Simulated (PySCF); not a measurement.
**Steps of a relaxation of Ce(Cp)3**

Ce(Cp)3 (singlet in the valence; each metal's 4f electrons, 1 of them, lie in its core potential, out of spins and levels). PySCF 2.14.0, RKS B3LYP, Ce lcecp-1-SVP with ECP47, C def2-SVP, H def2-SVP; non-relativistic Hamiltonian with scalar-relativistic core potentials where named; density fitting; no spin-orbit coupling. Origin of the start: template. Columns: position (Å) and force (eV/Å). Energies are counted from the last step; some of the 9 steps are shown. Forces carry noise of the integration grid, about 0.01 to 0.03 eV/Å.

Run from Python with OMP_NUM_THREADS=8. Where DIIS fails, smearing, a level shift and second-order steps follow.
It took 5.4 min on 8 threads of Arm Neoverse V2, with other jobs on the host, from the converged density of the start.

```xyz
31
step 0  E = 1.035 eV
Ce    0.0000    0.0000    0.0000     0.00    0.00    0.00
C     2.3773   -1.2100    0.0000     1.05    0.08    0.00
C     2.3773   -0.3739   -1.1508     0.59   -0.12    0.23
C     2.3773    0.9789   -0.7112     0.79    0.04    0.22
C     2.3773    0.9789    0.7112     0.79    0.04   -0.22
C     2.3773   -0.3739    1.1508     0.59   -0.12   -0.23
H     2.4273   -2.3000    0.0000    -0.04    0.14    0.00
H     2.4273   -0.7107   -2.1874    -0.06   -0.01   -0.01
H     2.4273    1.8607   -1.3519    -0.06   -0.06    0.02
H     2.4273    1.8607    1.3519    -0.06   -0.06   -0.02
H     2.4273   -0.7107    2.1874    -0.06   -0.01    0.01
C    -0.1407    2.6638    0.0000    -0.60    0.87    0.00
C    -0.8648    2.2457   -1.1508    -0.19    0.58    0.22
C    -2.0364    1.5693   -0.7112    -0.43    0.67    0.22
C    -2.0364    1.5693    0.7112    -0.43    0.67   -0.22
C    -0.8648    2.2457    1.1508    -0.19    0.58   -0.22
H     0.7782    3.2521    0.0000    -0.10   -0.10    0.00
H    -0.5981    2.4575   -2.1874     0.04   -0.04   -0.01
H    -2.8251    1.1717   -1.3519     0.08   -0.03    0.02
H    -2.8251    1.1717    1.3519     0.08   -0.03   -0.02
H    -0.5981    2.4575    2.1874     0.04   -0.04    0.01
C    -2.2365   -1.4538    0.0000    -0.45   -0.95    0.00
C    -1.5125   -1.8718   -1.1508    -0.41   -0.45    0.22
C    -0.3409   -2.5482   -0.7112    -0.36   -0.71    0.22
C    -0.3409   -2.5482    0.7112    -0.36   -0.71   -0.22
C    -1.5125   -1.8718    1.1508    -0.41   -0.45   -0.22
H    -3.2055   -0.9521    0.0000     0.14   -0.04    0.00
H    -1.8292   -1.7467   -2.1874     0.02    0.06   -0.01
H     0.3978   -3.0325   -1.3519    -0.02    0.08    0.02
H     0.3978   -3.0325    1.3519    -0.02    0.08   -0.02
H    -1.8292   -1.7467    2.1874     0.02    0.06    0.01
```

```xyz
31
step 3  E = 0.119 eV
Ce    0.0000    0.0000    0.0000     0.00    0.00    0.00
C     2.5511   -1.2116    0.0000    -0.03    0.00    0.00
C     2.5257   -0.3787   -1.1447     0.07    0.03   -0.07
C     2.5293    0.9768   -0.7066     0.01   -0.03   -0.05
C     2.5293    0.9768    0.7066     0.01   -0.03    0.05
C     2.5257   -0.3787    1.1447     0.07    0.03    0.07
H     2.5235   -2.2984    0.0000     0.13   -0.06    0.00
H     2.5100   -0.7154   -2.1820     0.12   -0.01   -0.04
H     2.5016    1.8543   -1.3512     0.11    0.04   -0.02
H     2.5016    1.8543    1.3512     0.11    0.04    0.02
H     2.5100   -0.7154    2.1820     0.12   -0.01    0.04
C    -0.2263    2.8151    0.0000     0.01   -0.02    0.00
C    -0.9349    2.3767   -1.1447    -0.05    0.05   -0.07
C    -2.1106    1.7020   -0.7066     0.02    0.02   -0.05
C    -2.1106    1.7020    0.7066     0.02    0.02    0.05
C    -0.9349    2.3767    1.1447    -0.05    0.05    0.07
H     0.7287    3.3346    0.0000    -0.01    0.14    0.00
H    -0.6354    2.5314   -2.1820    -0.05    0.11   -0.04
H    -2.8567    1.2393   -1.3512    -0.09    0.08   -0.02
H    -2.8567    1.2393    1.3512    -0.09    0.08    0.02
H    -0.6354    2.5314    2.1820    -0.05    0.11    0.04
C    -2.3248   -1.6036    0.0000     0.02    0.02    0.00
C    -1.5908   -1.9980   -1.1447    -0.01   -0.07   -0.07
C    -0.4187   -2.6788   -0.7066    -0.03    0.00   -0.05
C    -0.4187   -2.6788    0.7066    -0.03    0.00    0.05
C    -1.5908   -1.9980    1.1447    -0.01   -0.07    0.07
H    -3.2522   -1.0362    0.0000    -0.11   -0.08    0.00
H    -1.8746   -1.8160   -2.1820    -0.07   -0.10   -0.04
H     0.3551   -3.0936   -1.3512    -0.02   -0.11   -0.02
H     0.3551   -3.0936    1.3512    -0.02   -0.11    0.02
H    -1.8746   -1.8160    2.1820    -0.07   -0.10    0.04
```

```xyz
31
step 5  E = 0.009 eV
Ce    0.0000    0.0000    0.0000     0.00    0.00    0.00
C     2.6076   -1.2135    0.0000    -0.04    0.00    0.00
C     2.5874   -0.3804   -1.1468    -0.04   -0.01    0.00
C     2.5842    0.9743   -0.7076    -0.05    0.00    0.01
C     2.5842    0.9743    0.7076    -0.05    0.00   -0.01
C     2.5874   -0.3804    1.1468    -0.04   -0.01    0.00
H     2.6177   -2.3020    0.0000     0.05   -0.02    0.00
H     2.6116   -0.7181   -2.1840     0.05    0.00   -0.02
H     2.5887    1.8547   -1.3494     0.05    0.02   -0.02
H     2.5887    1.8547    1.3494     0.05    0.02    0.02
H     2.6116   -0.7181    2.1840     0.05    0.00    0.02
C    -0.2528    2.8650    0.0000     0.02   -0.04    0.00
C    -0.9642    2.4309   -1.1468     0.03   -0.03   -0.01
C    -2.1359    1.7508   -0.7076     0.02   -0.04    0.01
C    -2.1359    1.7508    0.7076     0.02   -0.04   -0.01
C    -0.9642    2.4309    1.1468     0.03   -0.03    0.01
H     0.6847    3.4180    0.0000    -0.01    0.06    0.00
H    -0.6839    2.6208   -2.1840    -0.02    0.04   -0.02
H    -2.9006    1.3145   -1.3494    -0.04    0.03   -0.02
H    -2.9006    1.3145    1.3494    -0.04    0.03    0.02
H    -0.6839    2.6208    2.1840    -0.02    0.04    0.02
C    -2.3547   -1.6515    0.0000     0.03    0.03    0.00
C    -1.6232   -2.0505   -1.1468     0.01    0.04   -0.01
C    -0.4483   -2.7251   -0.7076     0.02    0.04    0.01
C    -0.4483   -2.7251    0.7076     0.02    0.04   -0.01
C    -1.6232   -2.0505    1.1468     0.01    0.04    0.01
H    -3.3024   -1.1160    0.0000    -0.05   -0.03    0.00
H    -1.9277   -1.9027   -2.1840    -0.03   -0.04   -0.02
H     0.3119   -3.1693   -1.3494    -0.01   -0.05   -0.02
H     0.3119   -3.1693    1.3494    -0.01   -0.05    0.02
H    -1.9277   -1.9027    2.1840    -0.03   -0.04    0.02
```

Q: Where does the relaxation end?

A: It converges at step 8 in C3h:
```xyz
31
step 8  E = 0
Ce    0.0000    0.0000    0.0000
C     2.6121   -1.2142    0.0000
C     2.5914   -0.3812   -1.1471
C     2.5877    0.9741   -0.7076
C     2.5877    0.9741    0.7076
C     2.5914   -0.3812    1.1471
H     2.6464   -2.3028    0.0000
H     2.6389   -0.7184   -2.1842
H     2.6151    1.8550   -1.3495
H     2.6151    1.8550    1.3495
H     2.6389   -0.7184    2.1842
C    -0.2546    2.8693    0.0000
C    -0.9656    2.4348   -1.1471
C    -2.1375    1.7540   -0.7076
C    -2.1375    1.7540    0.7076
C    -0.9656    2.4348    1.1471
H     0.6711    3.4432    0.0000
H    -0.6973    2.6446   -2.1842
H    -2.9141    1.3373   -1.3495
H    -2.9141    1.3373    1.3495
H    -0.6973    2.6446    2.1842
C    -2.3575   -1.6551    0.0000
C    -1.6258   -2.0536   -1.1471
C    -0.4502   -2.7281   -0.7076
C    -0.4502   -2.7281    0.7076
C    -1.6258   -2.0536    1.1471
H    -3.3175   -1.1404    0.0000
H    -1.9417   -1.9262   -2.1842
H     0.2989   -3.1923   -1.3495
H     0.2989   -3.1923    1.3495
H    -1.9417   -1.9262    2.1842
```

Q: How did the contacts change?

A: 
```json
{"contact": "Ce1–C4 (Cp)", "start (Å)": "2.667", "end (Å)": "2.854"}
{"contact": "Ce1–C14 (Cp)", "start (Å)": "2.667", "end (Å)": "2.854"}
{"contact": "Ce1–C24 (Cp)", "start (Å)": "2.667", "end (Å)": "2.854"}
```


No frequency check is given that shows the relaxed geometry to be a minimum. An lcecp potential fixes the number of 4f electrons, so in runs with it no electron can move into or out of that shell.
